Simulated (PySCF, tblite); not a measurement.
C₄H₁₀ClGeO (doublet state).
Cartesian coordinates in Å at the GFN2-xTB level; atoms count from 1:
```
atom  x, y, z in Å
C1    -0.0874    1.3993   -0.8764
C2    -0.1477    0.0780   -0.1392
C3    -0.3898   -1.0852   -1.0819
C4    -1.2003    0.0988    1.0110
O5    -1.0995   -0.9303    1.8226
Ge6    1.5189   -0.3028    0.9791
Cl7    3.0940   -1.0097   -0.2402
H8     0.0644    2.2263   -0.1823
H9     0.7441    1.3879   -1.5819
H10   -1.0033    1.5805   -1.4398
H11   -1.2749   -0.9154   -1.6951
H12    0.4640   -1.2215   -1.7460
H13   -0.5327   -1.9984   -0.5054
H14   -2.1733    0.0473    0.4769
H15   -1.1859    1.0811    1.5320
H16    2.0279    0.9552    1.6783
H17    1.1744   -1.3790    1.9786
```

Jobs on this species (17 atoms, 91 electrons) with PySCF (density fitting) and tblite. Hardware of each: one thread, AMD EPYC 7B13 (x86_64) (shared host). Other jobs ran on the host; a repeat could differ by tens of per cent or more.

```
                                                                                                   level and settings                                                               work  basis functions  SCF cycles  wall time
                                                                                                             GFN2-xTB                                                  L-BFGS relaxation                –           –          –
UKS B3LYP, def2-TZVP with a decontracted core on Ge, pcH-1 on C Cl H O, non-relativistic, mean-field spin-orbit, GIAO  unrestricted SCF, g, hyperfine, density and orbital grids written              343           ?          ?
                                                                                                             GFN2-xTB                                      Hessian by finite differences                –           –          –
```

Task: Fill in the missing figures.

Result: 
- UKS B3LYP, def2-TZVP with a decontracted core on Ge, pcH-1 on C Cl H O, non-relativistic, mean-field spin-orbit, GIAO; unrestricted SCF, g, hyperfine, density and orbital grids written: 3.7 min, 22 SCF cycles
